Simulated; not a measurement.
Calculated with an electronic-structure code (gas phase, PBE0-D4/def2-TZVP geometries, no zero-point term in ΔE). CCSD(T)/CBS adds triple-zeta CCSD(T) − MP2 to the extrapolated MP2 energy (def2 sets, frozen cores). Functionals use def2-TZVPP. Each species was taken in one conformer, which may not be the lowest.

`[CH3][Al]1[SiH2][SiH2]1` + `[SiH3][CH2][AlH][Cl]` → `[Cl][AlH][Al]1[SiH2][SiH2]1` + `CC[SiH3]`  (redistribution)

```
             level  ΔE (kcal/mol)  difference from CCSD(T)/CBS
         revPBE-D4            8.3                         -2.8
        r2SCAN0-D4           11.7                          0.6
          PBE-QIDH           10.6                         -0.5
               PBE            8.4                         -2.7
              BLYP           10.0                         -1.1
              PBE0            8.9                         -2.2
RPA@PBE/def2-TZVPP            8.8                         -2.3
      MP2/def2-SVP           10.5                         -0.6
    MP2/def2-QZVPP           13.7                          2.6
     MP2/CBS(def2)           14.0                          2.9
       CCSD(T)/CBS           11.1                            0
```

Largest T1 diagnostic among the species: 0.015.

Leaving LDA and LC-ωPBE aside and taking each functional with its dispersion term where it has one, the values, not all of them listed here, spread over 6.0 kcal/mol, from revPBE-D4 to ωB97M-V. LDA lies +0.9 kcal/mol from PBE without D4. In def2-TZVPP, CCSD(T) changes the Hartree–Fock value by +1.7 kcal/mol (the triples alone add +0.2 kcal/mol) and MP2 changes it by +4.6 kcal/mol.

CCSD(T)/CBS has its own doubt, a few kJ/mol and more with outer-core shells, so smaller differences from it don't rank the levels.

Wall-clock times of runs on species here (10 to 11 atoms): revPBE-D4/def2-TZVPP single point (4 runs), 1.6 to 5.5 s each; LC-wPBE/def2-TZVPP single point (3 runs), 2.2 to 7 s each; wB97M-V/def2-TZVPP single point (4 runs), 8 to 27 s each; CCSD(T)/def2-TZVPP single point (4 runs), 39 s to 7.8 min each. They ran on 2 to 4 threads of Arm Neoverse V2 or Intel Xeon Platinum 8259CL (where recorded). Some hosts were shared, so the times are rough. The program was a development build.
